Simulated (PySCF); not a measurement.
**A series of trigonal planar complexes of Mn(III)**

All values are computed with PySCF: state-averaged CASSCF of the d shell with SC-NEVPT2, spin-free X2C, triple-zeta basis on the metal and double-zeta on the ligands, mean-field spin-orbit coupling; model geometries with bond lengths from ionic radii.

```csv
complex,point group,M–L / Å,L–M–L / °,solvent
[Mn(H2O)3]3+,D3h,1.82,120,none
[Mn(NCH)3]3+,D3h,1.89,120,none
MnF3,D3h,1.76,120,none
MnBr3,D3h,2.33,120,none
```

(1) What are the ground states and moments?

The trigonal planar shape is imposed. Real complexes may take another, with another ground state.

Results:

(1) 
```
     complex  shell  ground state (NEVPT2)  total orbital splitting (CASSCF fit) / cm⁻¹  μeff(300 K) / μB
[Mn(H2O)3]3+     d4                    5E'                                         7458              4.22
[Mn(NCH)3]3+     d4                    5E'                                        10619              4.24
        MnF3     d4                    5E'                                        14653              4.26
       MnBr3     d4                    5E'                                        10665              4.71
```

Cost: 4 timed runs behind this (inputs of 4 to 10 atoms) took 6 to 20 s of wall time each, on one thread of various Arm Neoverse and Intel Xeon processors. The hosts were shared, so the times are rough.
